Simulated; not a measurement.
Values are calculated unless marked as measured or tabulated.
Ionisation of Md, [Rn] 5f13 7s2, to Md+, [Rn] 5f13 7s1, under several functionals. Scalar-relativistic Kohn-Sham, spin-unpolarised, spherical densities, finite nucleus; a radial shooting solver on a logarithmic mesh with Libxc functionals.

functional                                        E(Md) (hartree)  Exc (hartree)  IE (eV)  -e(HOMO) (eV)  <r> HOMO (bohr)  IE error (eV)
BP86                                                  -35611.6282      -564.0841    6.981          4.246            3.788         +0.401
PBEsol                                                -35600.2268      -552.8070    6.809          4.104            3.793         +0.229
PBE                                                   -35608.4112      -560.9050    6.790          4.075            3.815         +0.210
LDA (Slater exchange, Perdew-Zunger correlation)      -35591.4347      -544.1186    7.069          4.293            3.759         +0.489
r2SCAN                                                -35612.7018      -561.0054    6.773          4.170            3.862         +0.193
Wu-Cohen GGA                                          -35606.3551      -558.8445    6.784          4.100            3.780         +0.204

NIST Atomic Spectra Database: 6.6 eV (semi-empirical). Closest: r2SCAN. The Delta-SCF values span 0.30 eV, the total energies 21.27 hartree. The highest occupied level is 7s. Spin polarisation and multiplet splitting are left out, so open shells lie too high by an amount that depends on their filling. Spin-orbit splitting is averaged out at the scalar-relativistic level.

Beside tabulated values, note that spin-unpolarised runs miss the spin-polarisation part of the exchange energy of open shells, and scalar-relativistic runs lack spin-orbit coupling.

Run times: 12 timed runs behind this took 0.23 to 0.26 s of wall time each (median 0.25 s), on one thread (processor not recorded).
